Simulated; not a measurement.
Values are calculated unless marked as measured or tabulated.
Task: Cm85+, 11 electrons, occupied as [Ne] 3s1 (the NIST ground configuration). Level of theory: non-relativistic Kohn-Sham, LDA (Slater exchange, Perdew-Wang correlation), spin-unpolarised, spherical densities, point nucleus; relativity is left out, which matters for an element this heavy (a radial shooting solver on a logarithmic mesh with Libxc functionals). Some entries of the table are withheld. Estimate them.

orbital,occ.,eigenvalue (hartree),r(max) (bohr)
1s,2,-4344.742,0.01046
2s,2,-1000.748,(1)
2p,6,-983.5523,0.04333
3s,1,-428.9266,0.1439
3p,0,-422.7600,0.1337
4s,0,(2),(3)

Result: 
(1) 2s r(max) (bohr): 0.05610
(2) 4s eigenvalue (hartree): -236.9646
(3) 4s r(max) (bohr): 0.2753

Run time: the calculation behind this took 0.04 s of wall time on one thread (processor not recorded).
